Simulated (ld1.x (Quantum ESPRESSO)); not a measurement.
**PBE PAW dataset for silver (Ag), scalar-relativistic all-electron reference.**

Ag (Z = 47), PAW, made with ld1.x (Quantum ESPRESSO) 7.5 (PBE, scalar-relativistic). Core [Ar] 3d10 4s2, reference 4p6 4d10 5s1 5p0. Waves: 5s (bound): rcut 1.40, rcutus 1.95 bohr; 5s channel at 1.65 Ry: rcut 1.40, rcutus 1.95 bohr; 4p (bound): rcut 1.35, rcutus 1.50 bohr; 5p (bound, empty): rcut 1.35, rcutus 1.50 bohr; 4d (bound): rcut 1.15, rcutus 1.40 bohr; 4d channel at 0.65 Ry: rcut 1.15, rcutus 1.40 bohr. Local part: all-electron potential smoothed inside 1.55 bohr (lloc = -2). Core correction: a·sin(br)/r model core inside 1.45 bohr. Augmentation charge: BESSEL, radius 0.95 bohr.

All-electron outer shells of the reference configuration (PBE, scalar-relativistic, ld1.x):

| shell | level (eV) | outermost node (bohr) | outermost maximum (bohr) |
| --- | --- | --- | --- |
| 3d | -358.48 | – | 0.27 |
| 4s | -95.05 | 0.44 | 0.82 |
| 4p | -58.57 | 0.44 | 0.87 |
| 4d | -7.44 | 0.43 | 1.04 |
| 5s | -4.40 | 1.11 | 2.49 |
| 5p | -0.74 | 1.25 | 3.86 |

Task: Does the generator finish with these settings?

Result: No. ld1.x (Quantum ESPRESSO) 7.5 stopped with "run_pseudo: Errors in PS-KS equation": the pseudo-atom solver did not find the valence states with the expected number of nodes, which is the usual sign of a ghost state. Before that it printed "Warning: n=1, l=0 expected 0 nodes, found 1".

The calculation behind this lasted 0.69 s of wall time on one thread (processor not recorded).
